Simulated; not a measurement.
Reactions of `C[SiH2][NH][ZnH]`.

Isolated molecules relaxed with PBE0-D4/def2-TZVP; ΔE leaves out vibrations. CCSD(T)/CBS adds triple-zeta CCSD(T) − MP2 to the extrapolated MP2 energy (def2 sets, frozen cores). This one scheme is used for every species. DFT in def2-TZVPP. B3LYP here is the variant with VWN-RPA as its local correlation; programs differ in this. def2 core potentials past Kr. For Ga, Sb outer-core shells are correlated without core-valence functions, which leaves a few kJ/mol of doubt a bond. Scalar relativity is left out up to krypton. One conformer a species, not always the lowest.

```json
{"reaction": "`C[SiH2][NH][ZnH]` + `C[SiH](S)Cl` → `C[SiH2]S[SiH](C)Cl` + `[NH2][ZnH]`", "ωB97X-V (kJ/mol)": "-4", "B2PLYP (kJ/mol)": "1", "B3LYP-D4 (kJ/mol)": "-5", "ωB97M-V (kJ/mol)": "-5"}
{"reaction": "`C[SiH2][NH][ZnH]` + `C=C=C` → `C=C=C[SiH2]C` + `[NH2][ZnH]`", "ωB97X-V (kJ/mol)": "51", "B2PLYP (kJ/mol)": "51", "B3LYP-D4 (kJ/mol)": "51", "ωB97M-V (kJ/mol)": "51"}
{"reaction": "`C[SiH2][NH][ZnH]` + `C=C=C[SiH3]` → `C=C=[CH][ZnH]` + `C[SiH2]N[SiH3]`", "ωB97X-V (kJ/mol)": "-16", "B2PLYP (kJ/mol)": "-18", "B3LYP-D4 (kJ/mol)": "-17", "ωB97M-V (kJ/mol)": "-18"}
{"reaction": "`C[SiH2][NH][ZnH]` + `[SH][GaH2]` → `[ZnH][S][GaH2]` + `C[SiH2]N`", "ωB97X-V (kJ/mol)": "-66", "B2PLYP (kJ/mol)": "-65", "B3LYP-D4 (kJ/mol)": "-65", "ωB97M-V (kJ/mol)": "-68"}
{"reaction": "`C[SiH2][NH][ZnH]` + `[SH][SbH2]` → `C[SiH2][S][SbH2]` + `[NH2][ZnH]`", "ωB97X-V (kJ/mol)": "2", "B2PLYP (kJ/mol)": "3", "B3LYP-D4 (kJ/mol)": "2", "ωB97M-V (kJ/mol)": "2"}
{"reaction": "`C[SiH2][NH][ZnH]` + `COB[SiH3]` → `CO[BH][ZnH]` + `C[SiH2]N[SiH3]`", "ωB97X-V (kJ/mol)": "-6", "B2PLYP (kJ/mol)": "-6", "B3LYP-D4 (kJ/mol)": "-9", "ωB97M-V (kJ/mol)": "-13"}
{"reaction": "`C[SiH2][NH][ZnH]` + `NC(F)[SiH2]O` → `C[SiH2]C(N)F` + `O[SiH2][NH][ZnH]`", "ωB97X-V (kJ/mol)": "-24", "B2PLYP (kJ/mol)": "-21", "B3LYP-D4 (kJ/mol)": "-20", "ωB97M-V (kJ/mol)": "-25"}
{"reaction": "`C[SiH2][NH][ZnH]` + `F[SiH2]NP` → `P[NH][ZnH]` + `C[SiH2]N[SiH2]F`", "ωB97X-V (kJ/mol)": "0", "B2PLYP (kJ/mol)": "-1", "B3LYP-D4 (kJ/mol)": "0", "ωB97M-V (kJ/mol)": "1"}
{"reaction": "`C[SiH2][NH][ZnH]` + `BC[SiH](C)F` → `C[SiH](F)[ZnH]` + `BCN[SiH2]C`", "ωB97X-V (kJ/mol)": "138", "B2PLYP (kJ/mol)": "143", "B3LYP-D4 (kJ/mol)": "134", "ωB97M-V (kJ/mol)": "141"}
```

**Question.** Give the CCSD(T)/CBS values in the same order. (Best estimate.)

**Answer.** The program gave: -5, 52, -14, -69, -1, -4, -25, 1, 150 kJ/mol.

Largest T1 diagnostic: 0.016, for `[NH2][ZnH]`.

Wall-clock times of runs on species here (5 to 15 atoms): PBE0-D4/def2-TZVPP single point (25 runs), 0.7 to 7.5 s each on 2 to 4 threads, plus one NVIDIA H100 GPU for one of the runs; B97M-V/def2-TZVPP single point (15 runs), 2.4 to 14 s each on 2 to 4 threads; PBE0-D4/def2-TZVP relaxation (25 runs), 4.2 s to 2.6 min each on 2 to 4 threads, plus one NVIDIA H100 GPU for one of the runs; CCSD(T)/def2-TZVPP single point (17 runs), 6.5 s to 18 min each on 2 to 4 threads, plus one NVIDIA H100 GPU for one of the runs. They ran on various AMD EPYC, Arm Neoverse and Intel Xeon processors (where recorded). Some hosts and some GPUs were shared, so the times are rough. The program was a development build.
